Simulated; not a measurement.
All-electron atom: the boron ion B+ in [He] 2s2.

Calculated with a radial shooting solver on a logarithmic mesh with Libxc functionals: non-relativistic Kohn-Sham, LDA (Slater exchange, Perdew-Wang correlation), spin-polarised, spherical densities, point nucleus.

Energy parts (hartree):
| part | energy |
|---|---|
| total | -24.03731 |
| kinetic | 23.87695 |
| electron-nucleus | -54.20846 |
| Hartree | 9.55748 |
| exchange-correlation | -3.26329 |

Orbitals (lengths in bohr, moments of r in powers of bohr):
orbital  occ.  eigenvalue (hartree)     <r>   <1/r>    <r^4>
1s          2              -7.04394  0.3320   4.617  0.05963
2s          2              -0.71313   1.788  0.8042    25.79

The highest occupied level is 2s at -19.405 eV. Summed over all electrons, <r^2> = 7.880 bohr^2, which gives a Langevin (diamagnetic) susceptibility term of -6.24 x 10^-6 cm^3/mol. The electron density at the nucleus is 71.69 e/bohr^3. Virial ratio -V/T = 2.00672. The density falls to 0.001 e/bohr^3 at r = 3.34 bohr. For comparison, the ionisation energy in NIST's Atomic Spectra Database is 25.155 eV (measured). In exact Kohn-Sham theory the highest level is minus the ionisation energy, but local and semilocal functionals leave it too shallow, through self-interaction and a potential that decays too fast; potentials with the right tail come closer.

Cost: the calculation behind this took 0.05 s of wall time on one thread (processor not recorded).
